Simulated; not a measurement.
Calculated with an electronic-structure code (gas phase, PBE0-D4/def2-TZVP geometries, no zero-point term in ΔE). CCSD(T)/CBS adds triple-zeta CCSD(T) − MP2 to the extrapolated MP2 energy (def2 sets, frozen cores). This one scheme is used for every species, atoms too. Functionals use def2-TZVPP. Open shells (•) are unrestricted, without spin–orbit coupling. Spin–orbit coupling would lower the free atoms: a little for C, F, Si; clearly for Ge. For Ge outer-core shells are correlated without core-valence functions, so the limit isn't a true one: a few kJ/mol of doubt a bond, and 10 to 20 or more in all where bonds break to atoms. Scalar relativity is left out up to krypton. Each species was taken in one conformer, which may not be the lowest.

Consider the atomization: `[F][Zn][GeH]1[CH2][SiH2]1` → C• + F• + Ge• + 5 H• + Si• + Zn (atom).

Problem. What is ΔE at CCSD(T)/CBS? (An estimate is asked.)

Solution. The calculation gave: +31.13 eV.

Problem. What do these levels give: r2SCAN0-D4, PBE0, MP2/def2-SVP, CCSD/def2-SVP, CCSD(T)/def2-SVP, MP2/def2-TZVPP? (Estimate.)

Solution. Computed: r2SCAN0-D4 30.77, PBE0 30.64, MP2/def2-SVP 29.34, CCSD/def2-SVP 28.46, CCSD(T)/def2-SVP 28.81, MP2/def2-TZVPP 30.76 eV.

Largest T1 diagnostic among the species: 0.017.

Leaving LDA and LC-ωPBE aside and taking each functional with its dispersion term where it has one, the values, not all of them listed here, spread over 1.42 eV, from BHLYP-D4 to r2SCAN-D4. LDA lies +4.49 eV from PBE without D4, its usual overbinding. From BLYP to BHLYP (50 % exact exchange), in def2-TZVPP and without D4, ΔE moves by −0.32 eV: exact exchange takes away binding that semilocal exchange gives to molecules. In def2-TZVPP, CCSD(T) changes the Hartree–Fock value by +8.06 eV (the triples alone add +0.52 eV) and MP2 by +8.60 eV; breaking electron pairs costs correlation energy, which Hartree–Fock lacks.

For atomizations the MP2-based limit and the directly extrapolated one differ by several kJ/mol either way, and by 10 to 25 for some Ge, Se and Sn compounds, so smaller differences from it don't rank the levels.

Wall-clock times of runs on species here (10 atoms): PBE0-D4/def2-TZVPP single point, 2.4 s; r2SCAN0-D4/def2-TZVPP single point, 2.9 s; BHLYP-D4/def2-TZVPP single point, 3.8 s; r2SCAN-D4/def2-TZVPP single point, 5.5 s; PBE0-D4/def2-TZVP relaxation, 47 s; PBE0-D4/def2-TZVP vibrational analysis, 1.7 min. They ran on one NVIDIA H100 GPU, with 2 threads of AMD EPYC 7R13. The hosts and some GPUs were shared, so the times are rough. The program was a development build.
